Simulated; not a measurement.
Reactions of H6OSi2Zn, SMILES `O[SiH2][SiH2][ZnH]`.

Isolated molecules relaxed with PBE0-D4/def2-TZVP; ΔE leaves out vibrations. CBS: MP2 limit from def2 TZ/QZ plus the TZ coupled-cluster correction, frozen cores. This one scheme is used for every species. DFT in def2-TZVPP. For Ga, Se outer-core shells are correlated without core-valence functions, which leaves a few kJ/mol of doubt a bond. Scalar relativity is left out up to krypton. Each species was taken in one conformer, which may not be the lowest.

| reaction | B2PLYP (eV) | PBE-D4 (eV) | CCSD(T)/CBS(def2) (eV) |
| --- | --- | --- | --- |
| `O[SiH2][SiH2][ZnH]` + CH₃NH₂ → `N[CH2][ZnH]` + `O[SiH2][SiH3]` | 0.66 | 0.75 | 0.68 |
| `O[SiH2][SiH2][ZnH]` + `[SH][GaH2]` → `[ZnH][S][GaH2]` + `O[SiH2][SiH3]` | -0.81 | -0.67 | -0.86 |
| `O[SiH2][SiH2][ZnH]` + `C=CO[SiH2]F` → `C=C[SiH2][SiH2]O` + `F[SiH2][O][ZnH]` | -1.25 | -0.95 | -1.30 |
| `O[SiH2][SiH2][ZnH]` + H₂O → `O[SiH2][SiH2]O` + `[ZnH2]` | -0.54 | -0.30 | -0.43 |
| `O[SiH2][SiH2][ZnH]` + `CCCl` → `C[CH](Cl)[ZnH]` + `O[SiH2][SiH3]` | 0.59 | 0.66 | 0.58 |
| `O[SiH2][SiH2][ZnH]` + `OCF` → `FC[O][ZnH]` + `O[SiH2][SiH3]` | -0.42 | -0.20 | -0.39 |
| `O[SiH2][SiH2][ZnH]` + H₂Se → `O[SiH2][SiH2][SeH]` + `[ZnH2]` | -0.34 | -0.31 | -0.36 |
| `O[SiH2][SiH2][ZnH]` + H–F → `[F][ZnH]` + `O[SiH2][SiH3]` | -0.69 | -0.48 | -0.60 |
| `O[SiH2][SiH2][ZnH]` + `COCO` → `C[O][ZnH]` + `OC[SiH2][SiH2]O` | -0.22 | -0.06 | -0.22 |

Largest T1 diagnostic: 0.018, for `[F][ZnH]`.

Wall times of runs on species here (2 to 13 atoms): PBE-D4/def2-TZVPP single point (23 runs), 0.2 to 4.3 s each; PBE0-D4/def2-TZVPP single point (23 runs), 0.15 to 7 s each; PBE0-D4/def2-TZVP relaxation (23 runs), 0.76 to 51 s each; PBE0-D4/def2-TZVP vibrational analysis (17 runs), 0.8 s to 3.7 min each. They ran on 2 to 4 threads of various AMD EPYC, Arm Neoverse and Intel Xeon processors (where recorded). Some hosts were shared, and the program was a development build.
